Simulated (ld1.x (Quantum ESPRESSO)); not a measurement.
**Before and after: TM potential for Po (Z = 84)**

```json
{"Element": "polonium", "Generator": "ld1.x (Quantum ESPRESSO) 7.5", "Type": "norm-conserving Troullier–Martins (Kleinman–Bylander form)", "Functional": "LDA (PZ)", "Relativity": "scalar-relativistic", "Frozen core": "[Xe] 4f14", "Valence charge": "16", "Reference configuration": "5d10 6s2 6p2 (charge +2)", "Partial waves": "6s (bound): rc 1.50 bohr; 6p (bound): rc 1.60 bohr; 5d (bound): rc 1.00 bohr", "Local potential": "the d channel", "Core correction": "Bessel-smoothed model core, default radius (core density twice the valence density)"}
```

Change: all radii but the core radius scaled by about 1.07 (s 1.60, p 1.72, d 1.08 bohr).

Cutoffs: the cutoffs (Ry, on a coarse ladder) from which the occupation-weighted sum of valence levels, in a spherical-Bessel basis at the reference potential, stays within 10 and 1 mRy of its value at 400 Ry; they do not see the model core or the augmentation charge, which bear on the density cutoff. Errors are all-electron minus pseudo energies relative to the spin-unpolarised reference configuration.

Q: Predict the effect on cutoff, ghosts and configuration errors.

A: The potential gets softer (140 Ry and 260 Ry → 100 Ry and 160 Ry); both files keep a bound ghost (p, s); of the 9 tests that both files solve, the error grows in 1 and shrinks in 8 by more than 15 % and 0.3 meV (median size 63.5 → 38.8 meV). A larger radius leaves more room for a smooth pseudo-wave, so fewer plane waves are needed.

| quantity | base | changed |
| --- | --- | --- |
| cutoff, loose | 140 Ry | 100 Ry |
| cutoff, tight | 260 Ry | 160 Ry |
| loose cutoff by channel (10 mRy a level) | s 40 Ry, p 80 Ry, d 50 Ry | s 30 Ry, p 35 Ry, d 50 Ry |
| bound ghosts | s, p | s, p |
| error for 5d10 6s2 6p4, meV [ΔE -26.72 eV] | -101 | -78 |
| error for 5d10 6s2 6p3, meV [ΔE -17.28 eV] | -18 | -12 |
| error for 5d10 6s2 6p1, meV [ΔE 25.87 eV] | -26 | -22 |
| error for 5d10 6s1 6p5, meV [ΔE -15.16 eV] | -63 | -36 |
| error for 5d10 6s2 6p3.5, meV [ΔE -22.93 eV] | -51 | -39 |
| error for 5d10 6s2 6p4.3, meV [ΔE -28.16 eV] | -135 | -106 |
| error for 5d9 6s2 6p5, meV [ΔE 2.57 eV] | -192 | -263 |
| error for 5d10 6s2 6p2 (spin-polarised), meV [ΔE -0.63 eV] | -2.3 | -1.7 |
| error for 5d10 6s2 6p4 (spin-polarised), meV [ΔE -27.16 eV] | -122 | -98 |

 A true bound ghost makes a file unfit for plane-wave use even where its test errors are small: the radial tests pick states by their node count and pass the ghost by.

Timing: two timed runs behind this took 1.7 s of wall time each, on one thread (processor not recorded).
